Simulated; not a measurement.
`[CH3][Sn]([OH])([F])[Cl]` + HBr → `[OH][Sn]([F])([Cl])[Br]` + CH₄ at 500 K and 1 bar (ligand exchange at the Sn–C bond).

Computed with an electronic-structure code on PBE0-D4/def2-TZVP structures; ΔE is electronic, products minus reactants. CCSD(T)/CBS adds triple-zeta CCSD(T) − MP2 to the extrapolated MP2 energy (def2 sets, frozen cores). This one scheme is used for every species. def2 core potentials past Kr. For Br, Sn outer-core shells are correlated without core-valence functions, which leaves a few kJ/mol of doubt a bond. Scalar relativity is left out up to krypton. Each species was taken in one conformer, which may not be the lowest.

```csv
species,CCSD(T)/CBS energy (Eh),H − E (kJ/mol),S (J/(mol·K))
`[CH3][Sn]([OH])([F])[Cl]`,-889.34819,189.5,465.4
HBr,-2573.91920,30.5,213.7
`[OH][Sn]([F])([Cl])[Br]`,-3422.83962,90.8,458.9
CH₄,-40.46206,135.6,206.8
```

H − E and S are ideal-gas, rigid-rotor, harmonic terms from PBE0-D4/def2-TZVP, for one conformer and one mirror image of each species. 1 Eh = 2625.50 kJ/mol, R = 8.31446 J/(mol·K).

**Question.** By hand: ΔE, ΔH, ΔS and ΔG.

**Answer.** ΔE = (-3422.83962) + (-40.46206) − (-889.34819) − (-2573.91920) = -0.03429 Eh = -90.0 kJ/mol. Δ(H − E) = 90.8 + 135.6 − 189.5 − 30.5 = 6.4, so ΔH = -83.6 kJ/mol. ΔS = 458.9 + 206.8 − 465.4 − 213.7 = -13.4 J/(mol·K). ΔG = -83.6 − 500 × (-13.4)/1000 = -76.9 kJ/mol.

**Question.** By hand: the equilibrium constant, and the temperature at which ΔG would vanish if ΔH and ΔS stayed fixed.

**Answer.** log₁₀ K = −ΔG/(RT ln 10) = 8.0. ΔG = 0 at ΔH/ΔS = 6239 K, far beyond where these terms or the molecules hold.

The number of gas molecules stays the same, so ΔS is small and ΔH decides. A doubt of 5 kJ/mol in ΔE shifts log₁₀ K by 0.5 here. Other conformers and mirror images would add mixing entropy, several J/(mol·K) or more a flexible species. Modes under 60 cm⁻¹, often nearly free rotors, make the harmonic entropy too high. These are equilibria of isolated gas molecules and say nothing of rates. Largest T1 diagnostic: 0.013 (customary marks: 0.02 for closed shells, 0.045 for open ones).

Wall-clock times of runs on species here (2 to 9 atoms): PBE0-D4/def2-TZVP relaxation (4 runs), 0.85 s to 3.7 min each; PBE0-D4/def2-TZVP vibrational analysis (4 runs), 1.7 s to 2.2 min each. They ran on 2 to 4 threads of AMD EPYC 7R13 or Arm Neoverse V2 (where recorded). Some hosts were shared, so the times are rough. The program was a development build.
